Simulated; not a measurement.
The numbers below are computed, except where a source is named.
Neutral dubnium, 105 electrons, occupied as [Rn] 5f14 6d3 7p2 (not the ground configuration). Code: a radial shooting solver on a logarithmic mesh with Libxc functionals. Model: scalar-relativistic Kohn-Sham, LDA (Slater exchange, Perdew-Wang correlation), spin-unpolarised, spherical densities, finite nucleus; Fermi nuclear charge, rms radius 5.96 fm (estimated from 0.836 A^(1/3) + 0.57 fm).

Radial electron density D(r) = 4 pi r^2 rho(r):

r (bohr),D(r) (e/bohr)
0.001087,50.18
0.001509,70.17
0.002095,94.50
0.002908,121.0
0.004037,144.8
0.005604,158.6
0.00778,156.7
0.01089,142.7
0.01511,137.9
0.02098,164.4
0.02912,206.6
0.04043,208.1
0.05612,173.2
0.07791,189.9
0.1082,208.3
0.1501,149.5
0.2101,155.3
0.2916,134.9
0.4049,66.23
0.562,61.62
0.7802,43.10
1.083,22.84
1.503,10.68
2.087,3.567
2.897,1.370
4.054,0.7710
5.628,0.3381
7.813,0.07534
10.85,0.006355
15.06,0.0001527

D(r) has 5 maxima, at r = 0.00637, 0.0347, 0.0990, 0.237, 0.544 bohr, and minima at 0.0138, 0.0613, 0.171, 0.468 bohr, inside which lie 1.80, 10.63, 30.26, 63.20 electrons.

Timing: the calculation behind this took 0.2 s on one thread of Intel Xeon Platinum 8375C. The host was shared with other jobs, which can slow a run.
